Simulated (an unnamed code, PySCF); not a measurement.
Complex: HF (SMILES F) (first 2 atoms) with CH6Si (SMILES C[SiH3]); geometry from B3LYP-D3(BJ)/def2-TZVP, rigid monomers moved along the line of their centres of mass till H2···H8 is 1.54 Å.
(charge 0, multiplicity 1):
```xyz
10

F      0.4622     0.6342    -0.3607
H      0.7698     0.1600     0.3807
C     -1.1686     0.5600     2.4957
Si     0.3292    -0.4978     2.8591
H     -0.8720     1.5692     2.2064
H     -1.8090     0.6306     3.3767
H     -1.7555     0.1372     1.6791
H      1.2030    -0.5908     1.6489
H     -0.0454    -1.8855     3.2133
H      1.1652     0.0771     3.9370
```

Monomers are frozen at their geometry in the pair; levels with a basis set take the counterpoise correction.

Correlated levels freeze the cores. CBS: X⁻³ extrapolation of the correlation energy, Hartree–Fock from the larger set.

Programs: unnamed code; PySCF for the dispersion terms. Values without a source in brackets are computed.

PBE/def2-TZVPPD gives -2.61 kcal/mol for the interaction energy.

Task: How do the other levels lie against it? Give each less PBE: PBE-D3(BJ)/def2-TZVPPD, r2SCAN/def2-TZVPPD, PBE0/def2-TZVPPD, wB97M-V/def2-TZVPPD, MP2/CBS(aug-cc-pV(D+d)Z, aug-cc-pV(T+d)Z), MP2/CBS(aug-cc-pV(D+d)Z, aug-cc-pV(T+d)Z) + ΔCCSD(T)/aug-cc-pV(D+d)Z.

Result: PBE-D3(BJ)/def2-TZVPPD -0.83; r2SCAN/def2-TZVPPD -0.20; PBE0/def2-TZVPPD 0.40; wB97M-V/def2-TZVPPD 0.39; MP2/CBS(aug-cc-pV(D+d)Z, aug-cc-pV(T+d)Z) 0.70; MP2/CBS(aug-cc-pV(D+d)Z, aug-cc-pV(T+d)Z) + ΔCCSD(T)/aug-cc-pV(D+d)Z 0.69 kcal/mol. 4 of 6 lie above PBE; the widest gap is to PBE-D3(BJ)/def2-TZVPPD.
